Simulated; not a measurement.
```yaml
crystal:
  periodic: [false, false, false]
  atoms:
    - {symbol: C, position_ang: [-1.521631, -0.232270, 0.238935]}
    - {symbol: W, position_ang: [0.314870, 0.363320, -0.613867]}
    - {symbol: N, position_ang: [1.720767, -0.318602, 0.514667]}
    - {symbol: O, position_ang: [0.336540, -0.366243, -2.148050]}
    - {symbol: S, position_ang: [0.269899, 2.501003, -0.682491]}
    - {symbol: H, position_ang: [-2.350790, 0.110579, -0.384725]}
    - {symbol: H, position_ang: [-1.559311, -1.323870, 0.303313]}
    - {symbol: H, position_ang: [2.176475, 0.274931, 1.284321]}
    - {symbol: H, position_ang: [2.176475, 0.224931, 1.234321]}
    - {symbol: H, position_ang: [2.248274, -1.153122, 0.299417]}
basis:
  gaussian: {orbitals: def2-SVP, fitting: {mean_field: cc-pVTZ-jkfit}}
total_charge: -1
magnetization: {spin_polarized: true, initial_magnetization: 1}
hamiltonian: {xc: {name: BHLYP}, dispersion: d3bjatm}
accuracy: high
output: {forces: true}
```

```sh
$ dft run in.yaml --threads 4 --pin off --events-out ev --progress --plain --max-ram 10444MiB
```

(1) How does the program answer? (Best estimate.)

## Answers

(1) The calculation gave: The input was rejected before any iteration.
```
Functional definition: BHLYP
Error: <dir> the basis set cc-pVTZ-JKFIT has no functions for W
```
